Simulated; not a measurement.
`[SiH3]O[SiH2][SiH3]` + silanol → `[SiH3]O[SiH2]O[SiH3]` + SiH₄ at 400 K and 1 bar (cleavage of the Si–Si bond).

Gas-phase electronic energies from the program, PBE0-D4/def2-TZVP geometries. CBS: MP2 limit from def2 TZ/QZ plus the TZ coupled-cluster correction, frozen cores. This one scheme is used for every species. Each species was taken in one conformer, which may not be the lowest.

```
               species  CCSD(T)/CBS energy (Eh)  H − E (kJ/mol)  S (J/(mol·K))
 `[SiH3]O[SiH2][SiH3]`               -947.28799           227.3          436.0
             `O[SiH3]`               -366.69042           120.0          276.4
`[SiH3]O[SiH2]O[SiH3]`              -1022.56830           246.6          468.0
                  SiH₄               -291.46306            96.9          218.6
```

H − E and S are ideal-gas, rigid-rotor, harmonic terms from PBE0-D4/def2-TZVP, for one conformer and one mirror image of each species. 1 Eh = 2625.50 kJ/mol, R = 8.31446 J/(mol·K).

Q: By hand: ΔE, ΔH, ΔS and ΔG.

A: ΔE = (-1022.56830) + (-291.46306) − (-947.28799) − (-366.69042) = -0.05295 Eh = -139.0 kJ/mol. Δ(H − E) = 246.6 + 96.9 − 227.3 − 120.0 = -3.8, so ΔH = -142.8 kJ/mol. ΔS = 468.0 + 218.6 − 436.0 − 276.4 = -25.8 J/(mol·K). ΔG = -142.8 − 400 × (-25.8)/1000 = -132.5 kJ/mol.

Q: By hand: the equilibrium constant, and the temperature at which ΔG would vanish if ΔH and ΔS stayed fixed.

A: log₁₀ K = −ΔG/(RT ln 10) = 17.3. ΔG = 0 at ΔH/ΔS = 5535 K, far beyond where these terms or the molecules hold.

ΔH outweighs TΔS. A doubt of 5 kJ/mol in ΔE shifts log₁₀ K by 0.7 here. Other conformers and mirror images would add mixing entropy, several J/(mol·K) or more a flexible species. Modes under 60 cm⁻¹, often nearly free rotors, make the harmonic entropy too high. These are equilibria of isolated gas molecules and say nothing of rates. Largest T1 diagnostic: 0.012 (customary marks: 0.02 for closed shells, 0.045 for open ones).

Wall times of runs on species here (5 to 13 atoms): PBE0-D4/def2-TZVP relaxation (4 runs), 2 s to 3.1 min each; PBE0-D4/def2-TZVP vibrational analysis (4 runs), 9 s to 4.2 min each. They ran on 2 to 4 threads of Arm Neoverse V1 (where recorded). Some hosts were shared with other jobs. The program was a development build.
